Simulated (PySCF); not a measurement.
C2H9BN2O. Atoms are numbered in the order given.

```xyz
15

C     -2.1606    -0.8485    -0.3961
C     -1.3066     0.3352    -0.8354
N     -0.3414     0.7654     0.1439
B      0.9477     0.1779     0.3396
N      1.4281    -0.8647    -0.4925
O      1.7911     0.6093     1.3457
H     -1.5250    -1.7148    -0.1557
H     -2.7381    -0.6014     0.5089
H     -2.8734    -1.1477    -1.1813
H     -0.7695     0.0788    -1.7651
H     -1.9613     1.1814    -1.1084
H     -0.7232     1.3584     0.8694
H      2.3684    -1.2154    -0.3879
H      0.8940    -1.3098    -1.2213
H      1.4562     1.3806     1.8071
```

Geometry optimised at PBE0-D3(BJ)/def2-SVP. The structure was generated by enumeration, and PubChem lists no compound with its InChIKey, so it may never have been made. The values are those of a single conformer.

Calculation: PBE/def2-TZVP in PySCF.

ESP charges are fitted to the potential on shells at 1.4 to 2.0 van der Waals radii. Atomic charges (e):

```tsv
atom	ESP fit	Löwdin	meta-Löwdin	IAO	Mulliken
C1	-0.53	-0.32	-0.36	-0.44	-0.31
C2	0.45	-0.33	-0.10	-0.14	-0.14
N3	-0.95	0.14	-0.37	-0.46	-0.32
B4	0.80	-1.05	0.29	0.39	0.28
N5	-1.10	0.03	-0.51	-0.62	-0.52
O6	-0.66	0.17	-0.53	-0.57	-0.42
H7	0.14	0.12	0.11	0.14	0.12
H8	0.14	0.12	0.11	0.14	0.10
H9	0.10	0.12	0.11	0.14	0.10
H10	-0.01	0.13	0.10	0.13	0.10
H11	-0.01	0.13	0.11	0.14	0.10
H12	0.38	0.19	0.22	0.25	0.18
H13	0.43	0.18	0.24	0.28	0.22
H14	0.42	0.17	0.23	0.27	0.21
H15	0.39	0.19	0.34	0.36	0.29
```

Computed Mayer and Wiberg (Löwdin basis) orders of the bonds:
| bond | Mayer | Wiberg |
|---|---|---|
| C1–C2 | 1.00 | 1.31 |
| C2–N3 | 1.00 | 1.32 |
| N3–B4 | 1.23 | 1.58 |
| B4–N5 | 1.24 | 1.75 |
| B4–O6 | 1.27 | 1.91 |
| C1–H7 | 0.97 | 0.90 |
| C1–H8 | 0.96 | 0.91 |
| C1–H9 | 0.96 | 0.90 |
| C2–H10 | 0.96 | 0.85 |
| C2–H11 | 0.96 | 0.86 |
| N3–H12 | 0.92 | 0.84 |
| N5–H13 | 0.92 | 0.90 |
| N5–H14 | 0.92 | 0.91 |
| O6–H15 | 0.89 | 0.97 |
